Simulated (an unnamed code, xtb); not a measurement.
One start, two levels: Al2(mu-H)2(OH)4 (both Al–H–Al bridges lopsided at the start), reference geometry (rough xTB geometry).

```xyz
12

Al     0.0144     0.9008    -0.8974
Al    -0.0096    -0.8966     0.9089
H     -1.1598     0.1815     0.4044
O      0.3303     2.4233    -0.3886
H      0.5004     3.2801    -0.0286
O     -0.5774     0.4330    -2.3498
H     -0.8758     0.0453    -3.1563
H      1.1717    -0.1560    -0.3708
O      0.6146    -0.4754     2.3610
H      0.9702    -0.1073     3.1547
O     -0.3672    -2.4028     0.3777
H     -0.6116    -3.2262    -0.0152
```
Charge 0, spin multiplicity 1.

With GFN2-xTB in xtb the first stationary point (minimum) lies 1.03 kJ/mol below the start; the bridges open further, leaving each hydride bonded to one Al (bonds 1 Al–Al, 2 Al–H, 4 Al–O, 4 H–O); point group C2h.

Problem. What does PBE0/def2-TZVP, restricted in the unnamed code give from the same start?

Solution. A different structure from GFN2-xTB's: the first stationary point (minimum) lies 55.3 kJ/mol below the start; Al1–H3 and Al2–H8 shorten to give two symmetric Al–H–Al bridges; point group D2.
Bonds (Å): Al1–Al2 2.574, Al1–H3 1.742, Al1–O4 1.687, Al1–O6 1.687, Al1–H8 1.742, Al2–H3 1.742, Al2–H8 1.742, Al2–O9 1.687, Al2–O11 1.687, O4–H5 0.954, O6–H7 0.954, O9–H10 0.954, O11–H12 0.954; angles (°): Al2–Al1–H3 42.4, Al2–Al1–O4 119.6, Al2–Al1–O6 119.5, Al2–Al1–H8 42.4, H3–Al1–O4 109.6, H3–Al1–O6 113.2, H3–Al1–H8 84.7, O4–Al1–O6 120.9, O4–Al1–H8 113.1, O6–Al1–H8 109.6, Al1–Al2–H3 42.4, Al1–Al2–H8 42.4, Al1–Al2–O9 119.7, Al1–Al2–O11 119.4 (the first ones only). PBE0: Another start of this set ends 79.3 kJ/mol lower at this level (bonds 1 Al–Al, 3 Al–H, 5 Al–O, 4 H–O; C1). Bonds are judged by distance (1.2 times the sum of covalent radii, 1.32 for bridging hydrogen, 1.5 where pieces are held stiffly; atoms across a flat four-ring of two O, N, S or halogen bridges, and doubly bridged s-block atoms, are not joined).
